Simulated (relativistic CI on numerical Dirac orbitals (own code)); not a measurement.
# Calculated levels, Fm²⁷⁺

Computed by Dirac-Coulomb-Breit CI, orbitals from a KLI potential per configuration, model QED (radiative potential, 1s self-energy scaled to tabulated hydrogen-like ionisation energies), unscaled Slater integrals (own radial code, finite nucleus).

Configurations in the expansion (outside the closed core [Kr] 4d10 4f14): 5s²5p⁶5d⁵, 5s²5p⁶5d⁴5f, 5s²5p⁵5d⁶, 5s²5p⁶5d⁴6p, 5s²5p⁶5d³5f6s, 5s²5p⁶5d³6s6p, 5s²5p⁶5d³6s², 5s²5p⁶5d²5f6s², 5s²5p⁶5d²6s²6p, 5p⁶5d⁷, 5p⁵5d⁸. Double excitations out of closed p, d and f shells are left out; levels of such configurations are missing from the list, as are those of other unlisted configurations, and high levels can miss mixing partners.

The lowest level is 5s²5p⁶5d⁵ ⁴P5/2, with 26 % of that term; Hund's rules for 5s²5p⁶5d⁵ give ⁶S with J = 5/2, of which the calculation keeps J, while another term leads.

```
No.  Configuration  Term     J  E (cm⁻¹)    %  Next component (%)  Lifetime (s)   jj configuration (%)
  1      5s²5p⁶5d⁵    ⁴P   5/2         0   26               24 ²D                           5d5/2 (96)
  2      5s²5p⁶5d⁵    ⁶S   5/2    117145   36               22 ²F      1.83e-05   5d3/2^3 5d5/2^2 (93)
  3      5s²5p⁶5d⁵    ⁴G   7/2    145169   33               24 ²F      3.60e-05   5d3/2^3 5d5/2^2 (99)
  4      5s²5p⁶5d⁵    ⁴D   3/2    148107   39               29 ⁴P      1.59e-05   5d3/2^3 5d5/2^2 (99)
  5      5s²5p⁶5d⁵    ²H  11/2    150999   44               33 ⁴G                 5d3/2^3 5d5/2^2 (99)
  6      5s²5p⁶5d⁵    ²G   9/2    161177   31               28 ⁴G      9.00e-03   5d3/2^3 5d5/2^2 (97)
  7      5s²5p⁶5d⁵    ²D   5/2    168592   32               27 ⁴D      4.25e-04   5d3/2^3 5d5/2^2 (95)
  8      5s²5p⁶5d⁵    ⁴P   1/2    175245   42               30 ²S      1.52e-03   5d3/2^3 5d5/2^2 (92)
  9      5s²5p⁶5d⁵    ²F   7/2    179008   40               34 ²G      6.72e-04   5d3/2^3 5d5/2^2 (98)
 10      5s²5p⁶5d⁵    ²D   3/2    214421   61               20 ⁴F      1.47e-04   5d3/2^3 5d5/2^2 (91)
 11      5s²5p⁶5d⁵    ⁶S   5/2    260365   34               27 ²D      8.24e-06   5d3/2^2 5d5/2^3 (92)
 12      5s²5p⁶5d⁵    ⁴D   7/2    280598   52               41 ⁴G      1.49e-05   5d3/2^2 5d5/2^3 (99)
 13      5s²5p⁶5d⁵    ²I  11/2    284151   50               49 ⁴G      2.22e-05   5d3/2^2 5d5/2^3 (99)
 14      5s²5p⁶5d⁵    ⁴G   9/2    287900   62               36 ²G      2.23e-05   5d3/2^2 5d5/2^3 (97)
 15      5s²5p⁶5d⁵    ⁴D   1/2    295007   78               17 ²S      1.21e-05   5d3/2^2 5d5/2^3 (98)
 16      5s²5p⁶5d⁵    ²I  13/2    298227  100                          1.08e-04  5d3/2^2 5d5/2^3 (100)
 17      5s²5p⁶5d⁵    ⁴P   3/2    299210   53               35 ⁴F      8.36e-06   5d3/2^2 5d5/2^3 (98)
 18      5s²5p⁶5d⁵    ²F   5/2    302604   42               32 ⁴D      1.53e-05   5d3/2^2 5d5/2^3 (97)
 19      5s²5p⁶5d⁵    ²H   9/2    315919   52               47 ⁴F      1.25e-05  5d3/2^2 5d5/2^3 (100)
 20      5s²5p⁶5d⁵    ²G   7/2    321784   61               36 ²F      4.21e-05  5d3/2^2 5d5/2^3 (100)
 21      5s²5p⁶5d⁵    ⁴F   5/2    323202   64               26 ²D      1.21e-05   5d3/2^2 5d5/2^3 (98)
 22      5s²5p⁶5d⁵    ²D   3/2    327064   85               13 ⁴D      2.96e-05   5d3/2^2 5d5/2^3 (91)
 23      5s²5p⁶5d⁵    ⁴P   1/2    338666   44               39 ²P      1.55e-05   5d3/2^2 5d5/2^3 (86)
 24      5s²5p⁶5d⁵    ²G   7/2    340191   47               34 ²F      2.25e-05   5d3/2^2 5d5/2^3 (97)
 25      5s²5p⁶5d⁵    ²G   9/2    359295   79               11 ²H      3.98e-05   5d3/2^2 5d5/2^3 (98)
 26      5s²5p⁶5d⁵    ²P   3/2    391270   74               24 ²D      3.57e-05   5d3/2^2 5d5/2^3 (98)
 27      5s²5p⁶5d⁵    ²D   5/2    398855   77               11 ⁴D      1.98e-05   5d3/2^2 5d5/2^3 (92)
 28      5s²5p⁶5d⁵    ⁴P   5/2    426534   33               29 ²F      5.24e-06     5d3/2 5d5/2^4 (94)
 29      5s²5p⁶5d⁵    ²F   7/2    447193   29               28 ⁴F      7.56e-06     5d3/2 5d5/2^4 (99)
 30      5s²5p⁶5d⁵    ⁴D   3/2    452810   30               30 ²D      6.07e-06     5d3/2 5d5/2^4 (98)
 31      5s²5p⁶5d⁵    ²H  11/2    453320   55               27 ²I      9.49e-06     5d3/2 5d5/2^4 (99)
 32      5s²5p⁶5d⁵    ²G   9/2    467918   54               18 ⁴F      1.06e-05     5d3/2 5d5/2^4 (97)
 33      5s²5p⁶5d⁵    ²D   5/2    478312   61               23 ²F      9.42e-06     5d3/2 5d5/2^4 (93)
 34      5s²5p⁶5d⁵    ²G   7/2    484683   53               35 ²F      1.05e-05     5d3/2 5d5/2^4 (98)
 35      5s²5p⁶5d⁵    ²P   1/2    501239   50               36 ²S      1.00e-05     5d3/2 5d5/2^4 (92)
 36      5s²5p⁶5d⁵    ²D   3/2    536294   75               17 ²P      7.72e-06     5d3/2 5d5/2^4 (96)
 37      5s²5p⁶5d⁵    ²D   5/2    611343   39               24 ²F      4.32e-06           5d5/2^5 (96)
 38      5s²5p⁵5d⁶   ⁴G°  11/2   1122666   40              39 ⁶F°      1.85e-10   5p3/2^3 5d5/2^2 (92)
 39      5s²5p⁵5d⁶   ²D°   5/2   1139623   30              27 ⁴P°      1.57e-10   5p3/2^3 5d5/2^2 (94)
 40      5s²5p⁵5d⁶   ⁴D°   7/2   1141611   37              19 ²F°      4.49e-11   5p3/2^3 5d5/2^2 (87)
 41      5s²5p⁵5d⁶   ⁴F°   9/2   1149712   40              22 ⁶D°      1.72e-10   5p3/2^3 5d5/2^2 (93)
 42      5s²5p⁵5d⁶   ²P°   1/2   1170644   39              21 ²S°      1.81e-10   5p3/2^3 5d5/2^2 (93)
 43      5s²5p⁵5d⁶   ²D°   5/2   1186450   11  11 5s²5p⁶5d⁴5f ²F°      1.41e-11   5p3/2^3 5d5/2^2 (43)
 44      5s²5p⁵5d⁶   ⁴D°   7/2   1197727   33              22 ²F°      2.77e-11   5p3/2^3 5d5/2^2 (86)
 45      5s²5p⁵5d⁶   ²P°   3/2   1209323   24              18 ⁴P°      9.64e-12   5p3/2^3 5d5/2^2 (74)
```

Energies count from the lowest computed level; ° marks odd parity; lifetimes are radiative, by E1, M1, E2, M2, E3 decay to levels of this space only; some are left blank where a channel outside the calculation adds to the decay or the decay crosses a small, uncertain gap. Filled j subshells are mostly left out of the jj labels.

The mean weight of the leading LS term, summed over parents, in these 45 levels is 48 %, and that of the leading jj configuration (from the same eigenvectors) 94 %, so jj coupling describes them better and the LS labels are nominal.

At this charge energies of transitions that change n are usually good to better than 1 %, and those within a shell (Δn = 0) to a few per cent. Terms inside the open d or f shell come out 10 to 20 % too wide with unscaled integrals.

LS names give the leading component of a level, which can be under half, so a name can repeat, a term be missing and a line seem to break the LS rules.

The run behind this took 1.2 s of wall time on one thread of Arm Neoverse V2. The host was shared, so the time is rough.
